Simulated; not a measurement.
The numbers below are computed, except where a source is named.
Question: All-electron atom: No I in [Rn] 5f14 7s2. Code: a radial shooting solver on a logarithmic mesh with Libxc functionals. Model: Dirac Kohn-Sham, LDA (Slater exchange, Perdew-Wang correlation), spin-unpolarised, spherical densities, finite nucleus; Fermi nuclear charge, rms radius 5.9 fm (estimated from 0.836 A^(1/3) + 0.57 fm). Some entries of the table are withheld. Estimate them.

| orbital | occ. | eigenvalue (eV) | <r^2> (bohr^2) |
|---|---|---|---|
| 1s1/2 | 2 | -149361.5 | 0.0001932 |
| 2s1/2 | 2 | -29056.56 | 0.002792 |
| 2p1/2 | 2 | (1) | (2) |
| 2p3/2 | 4 | (3) | (4) |
| 3s1/2 | 2 | -7563.127 | 0.01818 |
| 3p1/2 | 2 | -7148.307 | 0.01610 |
| 3p3/2 | 4 | -5615.832 | 0.02211 |
| 3d3/2 | 4 | -4960.592 | 0.01636 |
| 3d5/2 | 6 | -4670.632 | 0.01792 |
| 4s1/2 | 2 | (5) | 0.08263 |
| 4p1/2 | 2 | -1837.439 | 0.08116 |
| 4p3/2 | 4 | -1417.498 | 0.1066 |
| 4d3/2 | 4 | -1108.669 | 0.1032 |
| 4d5/2 | 6 | -1034.995 | 0.1108 |
| 4f5/2 | 6 | -627.5903 | 0.09906 |
| 4f7/2 | 8 | -606.8758 | 0.1025 |
| 5s1/2 | 2 | -469.4537 | 0.3337 |
| 5p1/2 | 2 | -387.2472 | 0.3534 |
| 5p3/2 | 4 | -275.9372 | 0.4656 |
| 5d3/2 | 4 | (6) | 0.5578 |
| 5d5/2 | 6 | (7) | 0.6039 |
| 6s1/2 | 2 | -63.5440 | 1.638 |
| 6p1/2 | 2 | -38.9423 | (8) |
| 6p3/2 | 4 | -22.3940 | (9) |
| 5f5/2 | 6 | -7.1493 | 1.350 |
| 5f7/2 | 8 | -4.8116 | 1.507 |
| 7s1/2 | 2 | -4.3506 | (10) |

Answer: 
(1) 2p1/2 eigenvalue (eV): -28179.26
(2) 2p1/2 <r^2> (bohr^2): 0.001867
(3) 2p3/2 eigenvalue (eV): -21700.03
(4) 2p3/2 <r^2> (bohr^2): 0.003020
(5) 4s1/2 eigenvalue (eV): -2032.841
(6) 5d3/2 eigenvalue (eV): -155.6387
(7) 5d5/2 eigenvalue (eV): -139.3196
(8) 6p1/2 <r^2> (bohr^2): 2.053
(9) 6p3/2 <r^2> (bohr^2): 3.119
(10) 7s1/2 <r^2> (bohr^2): 15.77

Run time: the calculation behind this took 0.21 s of wall time on one thread (processor not recorded).
